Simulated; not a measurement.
Results of a calculation; reference values are marked as such.
Question: Spin polarisation of the 5f11 shell in Fm3+. Start: [Rn] 5f(up 5.5, down 5.5); electrons of 5f are moved from spin down to spin up, other shells keep equal spins. Code: a radial shooting solver on a logarithmic mesh with Libxc functionals. Model: scalar-relativistic Kohn-Sham, PBEsol, spin-polarised, spherical densities, point nucleus. Estimate the energy gained and the exchange splitting at a moment of 3 Bohr magnetons.

Answer: At moment 3 the spin-polarisation energy is -1.335 eV and the 5f exchange splitting 1.782 eV, that is 0.594 eV per Bohr magneton; E = -I m^2/4 would give I = 0.593 eV.

Cost: two timed runs behind this needed 0.4 s of wall time each, on one thread (processor not recorded).
